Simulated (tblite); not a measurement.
Species: C2H8O5Si2.
SMILES with atom numbers: `[CH3:1][O:2][C:3](=[O:4])[SiH2:5][O:6][SiH:7]([OH:8])[OH:9]` (hydrogens: H10, H11, H12 on C1; H13, H14 on Si5; H15 on Si7; H16 on O8; H17 on O9)

Geometry (GFN2-xTB, Å), atoms numbered from 1 in this order:
```xyz
17
C2H8O5Si2 angstrom
C      2.3789    1.9185    1.5459
O      1.8785    1.5381    0.2652
C      0.8251    0.7277    0.2405
O      0.2994    0.3214    1.2610
Si     0.2634    0.2966   -1.5505
O     -0.8228   -0.8709   -1.4684
Si    -1.8141   -1.8414   -0.5646
O     -3.2477   -1.9856   -1.2842
O     -1.9794   -1.1886    0.8969
H      1.5951    2.4118    2.1239
H      3.2084    2.5960    1.3626
H      2.7160    1.0359    2.0928
H      1.4272   -0.2041   -2.2716
H     -0.3525    1.4967   -2.1137
H     -1.2265   -3.1602   -0.6389
H     -3.9279   -1.3260   -1.1679
H     -1.2280   -0.6951    1.2610
```

Level: GFN2-xTB in tblite, geometry and Hessian alike; calculated harmonic values, unscaled, isolated species. Against measured fundamentals such values can be off by several per cent, at times by over 20. Modes of hydrogen on silicon can be 10 to 20 % off. One conformer, not necessarily the lowest.

Harmonic wavenumbers (cm⁻¹): 25.4, 50.5, 60.9, 71.3, 114.9, 135.6, 150.9, 171.8, 192.6, 261.6, 306.8, 324.3, 332.2, 427.3, 448.8, 554.5, 581.3, 622.8, 649.9, 651.0, 708.5, 742.0, 761.5, 798.5, 812.1, 904.1, 966.3, 978.3, 998.8, 1084.2, 1114.4, 1137.3, 1174.5, 1379.6, 1440.8, 1460.4, 1691.0, 2262.3, 2301.5, 2403.7, 2980.7, 2991.6, 3047.8, 3333.7, 3652.4.

A = 2708, B = 602.8, C = 510.6 MHz; mass 167.991 u (most abundant isotopes); point group C1, symmetry number 1.

Q: Zero-point energy?

A: Half the sum of the wavenumbers: 23630 cm⁻¹ = 67.56 kcal/mol.

Q: Entropy at 273.15 K, 1 bar (ideal gas, RRHO, classical rotation)?

A: Translation 40.86, rotation 30.07, vibration 40.90: S = 111.8 cal/(mol K).

Q: And Cp and H(273.15 K) − H(0)?

A: Cp = 43.99 cal/(mol K), of which vibrations give 36.04 (their classical limit is 45 R = 89.4); H(273.15 K) − H(0) = 7.66 kcal/mol without the zero-point energy, 5.49 from vibrations.

Q: How do the functions run with temperature in this model?

A: 
```csv
T (K),S (cal/(mol K)),Cp (cal/(mol K)),H − H(0) (kcal/mol),G − H(0) (kcal/mol),ln q(vib)
50,64.3,17.2,0.61,-2.61,1.33
100,78.6,24.6,1.66,-6.20,3.52
298.15,115.8,46.4,8.79,-25.73,11.39
373.15,126.9,52.9,12.52,-34.84,14.04
500,143.7,61.5,19.81,-52.03,18.25
750,170.8,72.4,36.65,-91.48,25.64
1000,192.7,79.2,55.65,-137.01,32.06
```

q(vib) and H(0) count from the zero-point level.

Q: What must be added to the electronic energy to get the Gibbs energy at 273.15 K and 1 bar?

A: ZPE + [H(273.15 K) − H(0)] − T·S = 67.56 + 7.66 − 30.55 = 44.67 kcal/mol.

Q: Which modes carry the vibrational entropy at 273.15 K?

A: 25.4 cm⁻¹: 5.99; 50.5 cm⁻¹: 4.62; 60.9 cm⁻¹: 4.26; 71.3 cm⁻¹: 3.94; 114.9 cm⁻¹: 3.02; 135.6 cm⁻¹: 2.70 cal/(mol K); the other 39 give 16.38 together.

Q: Blend soft modes into free rotors: weight 1/[1 + (100 cm⁻¹/ν̃)⁴] for the oscillator and the rest for a rotor with moment μB/(μ + B), μ = h/(8π²ν), B = 10⁻⁴⁴ kg m². What vibrational entropy results?

A: 36.21 cal/(mol K) in place of 40.90, which changes −T·S at 273.15 K by +1.28 kcal/mol.

Hindered rotation and anharmonicity are outside this model. Other conformers, if any are populated, would add a mixing term that is left out. The structure is chiral; the term R ln 2 for an equal mix with its mirror image is left out.

On Arm Neoverse N1, one thread, no GPU, shared host with 64 logical CPUs at a one-minute load of 62, this took 1.3 s of wall time. This covers the Hessian and the dipole derivatives.
